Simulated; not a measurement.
Task: Isoelectronic series with 60 electrons, all held in the configuration [Xe] 4f4 6s2, which need not be the ground one along the series. Calculated with a radial shooting solver on a logarithmic mesh with Libxc functionals: Dirac Kohn-Sham, PBE, spin-unpolarised, spherical densities, point nucleus; open shells fill j = l - 1/2 first. Total energies (hartree) and orbital eigenvalues (hartree) (* marks an orbital that is empty in some or all of the ions):

| ion | E (hartree) | 4f7/2* | 4f5/2 | 6s1/2 | 5p3/2 |
|---|---|---|---|---|---|
| Nd | -9629.9089 | -0.05289 | -0.06759 | -0.12851 | -0.77646 |
| Gd4+ | -11274.9025 | -2.83848 | -2.87312 | -1.36241 | -2.88126 |
| Dy6+ | -12155.0848 | -4.78900 | -4.83628 | -2.23592 | -4.28190 |
| Er8+ | -13074.3978 | -7.04553 | -7.10775 | -3.25773 | -5.87893 |
| Yb10+ | -14033.4688 | -9.59034 | -9.67011 | -4.42165 | -7.66357 |
| Hf12+ | -15032.9996 | -12.41251 | -12.51270 | -5.72426 | -9.63060 |
| W14+ | -16073.7639 | -15.50463 | -15.62844 | -7.16369 | -11.77665 |
| Os16+ | -17156.6092 | -18.86139 | -19.01229 | -8.73907 | -14.09948 |
| Pt18+ | -18282.4614 | -22.47877 | -22.66057 | -10.45024 | -16.59759 |
| Hg20+ | -19452.3313 | -26.35365 | -26.57048 | -12.29759 | -19.26995 |
| Pb22+ | -20667.3224 | -30.48351 | -30.73983 | -14.28192 | -22.11593 |
| Po24+ | -21928.6412 | -34.86628 | -35.16691 | -16.40443 | -25.13515 |
| Rn26+ | -23237.6093 | -39.50020 | -39.85032 | -18.66663 | -28.32743 |
| Ra28+ | -24595.6777 | -44.38376 | -44.78891 | -21.07036 | -31.69277 |
| Th30+ | -26004.4436 | -49.51561 | -49.98173 | -23.61781 | -35.23130 |
| U32+ | -27465.6719 | -54.89455 | -55.42796 | -26.31145 | -38.94325 |
| Pu34+ | -28981.3189 | -60.51945 | -61.12690 | -29.15411 | -42.82894 |
| Cm36+ | -30553.5632 | -66.38929 | -67.07792 | -32.14901 | -46.88876 |
| Cf38+ | -32184.8421 | -72.50303 | -73.28044 | -35.29975 | -51.12315 |
| Fm40+ | -33877.8964 | -78.85971 | -79.73391 | -38.61041 | -55.53260 |
| No42+ | -35635.8276 | -85.45832 | -86.43779 | -42.08557 | -60.11765 |

Estimate the row of Sm2+.

Result: E (hartree) -10433.3107; 4f7/2* -1.22740; 4f5/2 -1.25137; 6s1/2 -0.64925; 5p3/2 -1.69427.

Timing: 22 timed runs behind this needed 0.17 to 0.29 s of wall time each (median 0.2 s), on one thread (processor not recorded).
